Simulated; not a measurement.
Reactions of CH5BClNSi, SMILES `Cl[SiH2]B1CN1`.

Gas-phase electronic energies from the program, PBE0-D4/def2-TZVP geometries. CCSD(T)/CBS is the MP2 limit (def2-TZVPP, def2-QZVPP) plus CCSD(T) − MP2 in def2-TZVPP, frozen cores. This one scheme is used for every species. def2 core potentials past Kr. For Ga, In outer-core shells are correlated without core-valence functions, which leaves a few kJ/mol of doubt a bond. Scalar relativity is left out up to krypton. Each species was taken in one conformer, which may not be the lowest. Close contacts that the SMILES don't draw, and that count in the energies: Ga···Cl 2.78 Å in `Cl[SiH2][CH2][GaH2]`.

```csv
reaction,CCSD/CBS(def2) (kJ/mol)
`Cl[SiH2]B1CN1` + `S[SiH](Cl)Cl` → `Cl[SiH2]S[SiH](Cl)Cl` + `B1CN1`,-67
`Cl[SiH2]B1CN1` → `B1CN1` + `[SiH]Cl`,190
`Cl[SiH2]B1CN1` + H₂ → `[SiH3]B1CN1` + HCl,69
`Cl[SiH2]B1CN1` + `[InH3]` → `[InH2][B]1CN1` + `[SiH3]Cl`,-18
`Cl[SiH2]B1CN1` + `N#[C][InH2]` → `N#C[SiH2]Cl` + `[InH2][B]1CN1`,5
`Cl[SiH2]B1CN1` + SiH₄ → `[SiH3]B1CN1` + `[SiH3]Cl`,0
`Cl[SiH2]B1CN1` + `N[SiH2]N` → `N[SiH2]N[SiH2]Cl` + `B1CN1`,-79
`Cl[SiH2]B1CN1` + `O[CH2][GaH2]` → `Cl[SiH2][CH2][GaH2]` + `OB1CN1`,-251
```

Q: Give the CCSD(T)/CBS values in the same order. (An estimate is asked.)

A: Computed: -69, 193, 72, -18, 5, 0, -78, -253 kJ/mol.

Largest T1 diagnostic: 0.015, for `N#[C][InH2]`.

Wall-clock times of runs on species here: PBE0-D4/def2-TZVP vibrational analysis (16 runs), 0.15 s to 2.4 min each. They ran on 2 to 4 threads of various AMD EPYC, Arm Neoverse and Intel Xeon processors (where recorded). Some shared hosts; development build.
